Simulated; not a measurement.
Species: Ts I. Configuration: [Rn] 5f14 6d10 7s2 7p5 (a chosen configuration; the ground configuration is not known).

All-electron calculation, scalar-relativistic Kohn-Sham, PBEsol, spin-polarised, spherical densities, point nucleus; open shells are filled with parallel spins first (spin-orbit coupling, left out, can overturn this in heavy ions). Program: a radial shooting solver on a logarithmic mesh with Libxc functionals.

Energy parts (hartree):
total: -53172.8184
kinetic: 76167.4522
electron-nucleus: -147086.7381
Hartree: 18482.7264
exchange-correlation: -736.2589

Orbitals (lengths in bohr, moments of r in powers of bohr; <r^-3> diverges for s and p1/2; r(90%) holds 90 % of the orbital's charge):
1s up: occ. 1; eigenvalue (hartree) -8091.813; r(90%) 0.0171
1s down: occ. 1; eigenvalue (hartree) -8091.813; r(90%) 0.0171
2s up: occ. 1; eigenvalue (hartree) -1688.675; r(90%) 0.0594
2s down: occ. 1; eigenvalue (hartree) -1688.675; r(90%) 0.0594
2p up: occ. 3; eigenvalue (hartree) -1205.453; <r^-3> 145100; r(90%) 0.0647
2p down: occ. 3; eigenvalue (hartree) -1205.453; <r^-3> 145100; r(90%) 0.0647
3s up: occ. 1; eigenvalue (hartree) -457.3473; r(90%) 0.146
3s down: occ. 1; eigenvalue (hartree) -457.3470; r(90%) 0.146
3p up: occ. 3; eigenvalue (hartree) -329.6881; <r^-3> 38980; r(90%) 0.166
3p down: occ. 3; eigenvalue (hartree) -329.6878; <r^-3> 38980; r(90%) 0.166
3d up: occ. 5; eigenvalue (hartree) -263.0302; <r^-3> 3161; r(90%) 0.159
3d down: occ. 5; eigenvalue (hartree) -263.0300; <r^-3> 3161; r(90%) 0.159
4s up: occ. 1; eigenvalue (hartree) -134.0274; r(90%) 0.300
4s down: occ. 1; eigenvalue (hartree) -134.0271; r(90%) 0.300
4p up: occ. 3; eigenvalue (hartree) -92.99153; <r^-3> 11540; r(90%) 0.348
4p down: occ. 3; eigenvalue (hartree) -92.99121; <r^-3> 11540; r(90%) 0.348
4d up: occ. 5; eigenvalue (hartree) -67.69714; <r^-3> 887.9; r(90%) 0.367
4d down: occ. 5; eigenvalue (hartree) -67.69681; <r^-3> 887.9; r(90%) 0.367
4f up: occ. 7; eigenvalue (hartree) -45.11021; <r^-3> 208.3; r(90%) 0.358
4f down: occ. 7; eigenvalue (hartree) -45.10990; <r^-3> 208.3; r(90%) 0.358
5s up: occ. 1; eigenvalue (hartree) -36.76044; r(90%) 0.577
5s down: occ. 1; eigenvalue (hartree) -36.75986; r(90%) 0.577
5p up: occ. 3; eigenvalue (hartree) -22.97871; <r^-3> 3420; r(90%) 0.686
5p down: occ. 3; eigenvalue (hartree) -22.97816; <r^-3> 3420; r(90%) 0.686
5d up: occ. 5; eigenvalue (hartree) -13.59510; <r^-3> 236.2; r(90%) 0.781
5d down: occ. 5; eigenvalue (hartree) -13.59443; <r^-3> 236.2; r(90%) 0.781
6s up: occ. 1; eigenvalue (hartree) -7.72549; r(90%) 1.14
6s down: occ. 1; eigenvalue (hartree) -7.72405; r(90%) 1.14
5f up: occ. 7; eigenvalue (hartree) -5.13609; <r^-3> 43.06; r(90%) 0.931
5f down: occ. 7; eigenvalue (hartree) -5.13520; <r^-3> 43.06; r(90%) 0.931
6p up: occ. 3; eigenvalue (hartree) -3.78200; <r^-3> 775.6; r(90%) 1.45
6p down: occ. 3; eigenvalue (hartree) -3.78065; <r^-3> 775.7; r(90%) 1.45
6d up: occ. 5; eigenvalue (hartree) -1.14329; <r^-3> 37.20; r(90%) 1.98
6d down: occ. 5; eigenvalue (hartree) -1.13908; <r^-3> 37.38; r(90%) 1.97
7s up: occ. 1; eigenvalue (hartree) -0.93570; r(90%) 2.65
7s down: occ. 1; eigenvalue (hartree) -0.92307; r(90%) 2.64
7p up: occ. 3; eigenvalue (hartree) -0.23591; <r^-3> 79.25; r(90%) 4.21
7p down: occ. 2; eigenvalue (hartree) -0.21638; <r^-3> 79.14; r(90%) 4.26

The highest occupied level is 7p down at -5.888 eV. Summed over all electrons, <r^2> = 97.23 bohr^2, which gives a Langevin (diamagnetic) susceptibility term of -77 x 10^-6 cm^3/mol.

The calculation behind this took 0.45 s of wall time on one thread (processor not recorded).
